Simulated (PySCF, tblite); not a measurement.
Isomers of C4H11NOSi. Method: GFN2-xTB as coded in tblite; computed harmonic values from a numerical Hessian at the method's own geometry, unscaled. Errors from tens to a few hundred cm⁻¹ against measured bands are possible. Modes of hydrogen on silicon can be 10 to 20 % off. One conformer each.

Electronic energies: PBE0/pcSseg-1 single points on the GFN2-xTB geometries (PySCF, gas phase).

```
                SMILES  electronic energy, lowest = 0 (kcal/mol)
    [H]/N=C/CCO[SiH2]C                                      17.4
      C=CC[Si@@H](N)OC                                       2.2
       CCC/C=N/[SiH2]O                                       0.0
[H]/N=C/C(C)(C)[SiH2]O                                       7.8
       C=N[SiH2]OC(C)C                                      12.6
       C=C(C)O[SiH2]NC                                       9.3
```

**Question.** How do GFN2-xTB zero-point energies change the relative energies?

**Answer.** 
| SMILES | ZPE (kcal/mol) | of it from modes above 1550 cm⁻¹ | electronic (kcal/mol) | with ZPE, lowest = 0 (kcal/mol) | lowest mode (cm⁻¹) | rings |
| --- | --- | --- | --- | --- | --- | --- |
| CCC/C=N/[SiH2]O | 90.1 | 48.3 | 0.0 | 0.0 | 29 | 0 |
| C=CC[Si@@H](N)OC | 90.6 | 50.0 | 2.2 | 2.8 | 31 | 0 |
| [H]/N=C/C(C)(C)[SiH2]O | 90.0 | 48.3 | 7.8 | 7.7 | 84 | 0 |
| C=C(C)O[SiH2]NC | 89.9 | 48.4 | 9.3 | 9.2 | 58 | 0 |
| C=N[SiH2]OC(C)C | 89.6 | 47.5 | 12.6 | 12.2 | 27 | 0 |
| [H]/N=C/CCO[SiH2]C | 89.7 | 47.6 | 17.4 | 17.1 | 17 | 0 |

The zero-point energies span 1.0 kcal/mol, from `C=N[SiH2]OC(C)C` to `C=CC[Si@@H](N)OC`. The order is unchanged.

**Question.** And how do the electronic energies of GFN2-xTB itself compare?

**Answer.** `CCC/C=N/[SiH2]O` 0.0; `C=CC[Si@@H](N)OC` 21.1; `[H]/N=C/C(C)(C)[SiH2]O` 19.6; `C=C(C)O[SiH2]NC` 0.9; `C=N[SiH2]OC(C)C` 8.0; `[H]/N=C/CCO[SiH2]C` 27.5 kcal/mol, lowest = 0. Against the energies above, taken from the same isomer `CCC/C=N/[SiH2]O`, the largest difference is 18.9 kcal/mol.

**Question.** What do entropy and thermal enthalpy add at 298.15 K and 1 bar (rigid rotor, harmonic oscillator, one conformer each)?

**Answer.** 
```tsv
SMILES	point group	symmetry number	S (cal/(mol K))	H − H(0) (kcal/mol)	ZPE + H − H(0) − TS (kcal/mol)
CCC/C=N/[SiH2]O	C1	1	100.2	7.01	67.2
C=CC[Si@@H](N)OC	C1	1	102.8	7.38	67.4
[H]/N=C/C(C)(C)[SiH2]O	C1	1	93.4	6.70	68.8
C=C(C)O[SiH2]NC	C1	1	100.0	7.13	67.2
C=N[SiH2]OC(C)C	C1	1	100.2	7.07	66.8
```

Not tabulated: `[H]/N=C/CCO[SiH2]C` (lowest mode only 17 cm⁻¹).

Wall times with 18 atoms in the input: PBE0/pcSseg-1 NMR shielding in PySCF (6 runs), 35 to 64 s each. They ran on one thread of various Arm Neoverse and Intel Xeon processors. The hosts were shared with other jobs, which can slow a run.
